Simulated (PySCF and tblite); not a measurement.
Results of a calculation; reference values are marked as such.
5 regioisomers of C₁₂H₉F₃:

| isomer | SMILES |
| --- | --- |
| A | [CH3:1][c:2]1[cH:3][cH:4][cH:5][c:6]2[cH:7][cH:8][c:9]([C:10]([F:11])([F:12])[F:13])[cH:14][c:15]12 |
| B | [CH3:1][c:2]1[cH:3][cH:4][cH:5][c:6]2[cH:7][c:8]([C:9]([F:10])([F:11])[F:12])[cH:13][cH:14][c:15]12 |
| C | [CH3:1][c:2]1[cH:3][cH:4][cH:5][c:6]2[c:7]([C:8]([F:9])([F:10])[F:11])[cH:12][cH:13][cH:14][c:15]12 |
| D | [CH3:1][c:2]1[cH:3][cH:4][c:5]2[cH:6][cH:7][cH:8][c:9]([C:10]([F:11])([F:12])[F:13])[c:14]2[cH:15]1 |
| E | [CH3:1][c:2]1[cH:3][cH:4][c:5]2[cH:6][cH:7][cH:8][cH:9][c:10]2[c:11]1[C:12]([F:13])([F:14])[F:15] |

Each isomer is a Boltzmann average at 298.15 K over at most 2 conformers: GFN2-xTB geometries, energies PBE0/6-31G* (D3(BJ) added where defined), GIAO shieldings PBE0/6-31G*, GFN2-xTB thermal terms. Programs: PySCF with density fitting and tblite.

(1) What shifts does each isomer give (ppm)?

Unscaled ¹⁹F shifts at such levels can be off by tens of ppm; differences between conformers or isomers are more reliable. Shifts are unscaled: against experiment ¹³C can be off by 15 ppm or more and ¹H by 0.8 ppm.

Results:

(1) 
A: ¹H (against TMS): 8.52 (H14, 1H), 8.01 (H7, 1H), 7.93 (H8, 1H), 7.86 (H5, 1H), 7.70 (H4, 1H), 7.62 (H3, 1H), 2.79 (H1, 3H). ¹³C (against TMS): 130.3 (C2), 127.6 (C6), 127.3 (C10), 124.8 (C15), 124.8 (C7), 124.3 (C9), 123.2 (C3), 122.4 (C4), 122.4 (C5), 119.4 (C14), 117.7 (C8), 21.5 (C1). ¹⁹F (against CFCl3): -77.8 (F11/F12/F13).

B: ¹H (against TMS): 8.26 (H14, 1H), 8.21 (H7, 1H), 7.98 (H13, 1H), 7.92 (H5, 1H), 7.68 (H4, 1H), 7.65 (H3, 1H), 2.75 (H1, 3H). ¹³C (against TMS): 129.2 (C2), 127.0 (C9), 126.3 (C15), 125.6 (C6), 124.3 (C8), 124.0 (C3), 123.4 (C5), 122.7 (C7), 121.7 (C4), 120.4 (C14), 118.7 (C13), 21.6 (C1). ¹⁹F (against CFCl3): -78.7 (F10/F11/F12).

C: ¹H (against TMS): 8.51 (H5, 1H), 8.35 (H14, 1H), 8.03 (H12, 1H), 7.75 (H13, 1H), 7.74 (H4, 1H), 7.62 (H3, 1H), 2.75 (H1, 3H). ¹³C (against TMS): 129.4 (C2), 127.2 (C8), 125.6 (C15), 123.7 (C6), 123.6 (C7), 123.5 (C14), 123.0 (C3), 122.5 (C4), 120.5 (C12), 119.9 (C5), 119.0 (C13), 22.0 (C1). ¹⁹F (against CFCl3): -75.2 (F9/F10/F11).

D: ¹H (against TMS): 8.36 (H15, 1H), 8.02 (H6, 1H), 7.97 (H8, 1H), 7.93 (H4, 1H), 7.68 (H3, 1H), 7.61 (H7, 1H), 2.64 (H1, 3H). ¹³C (against TMS): 132.2 (C2), 127.3 (C6), 127.2 (C10), 124.9 (C5), 124.1 (C4), 123.7 (C14), 122.9 (C3), 122.2 (C9), 120.9 (C8), 120.6 (C15), 118.4 (C7), 23.9 (C1). ¹⁹F (against CFCl3): -75.8 (F11/F12/F13).

E: ¹H (against TMS): 8.66 (H9, 1H), 7.93 (H4, 1H), 7.89 (H6, 1H), 7.81 (H8, 1H), 7.68 (H7, 1H), 7.43 (H3, 1H), 2.77 (H1, 3H). ¹³C (against TMS): 130.8 (C2), 128.9 (C12), 127.6 (C4), 125.3 (C5), 124.7 (C3), 124.7 (C10), 123.7 (C6), 122.5 (C8), 121.3 (C9), 120.3 (C7), 119.9 (C11), 24.3 (C1). ¹⁹F (against CFCl3): -65.1 (F13/F14/F15).

Cost: the calculation behind this (24 atoms in its input) took 7.4 min on one thread of Arm Neoverse V1, with a peak memory of 1.2 GiB. The host was shared with other jobs, which can slow a run.
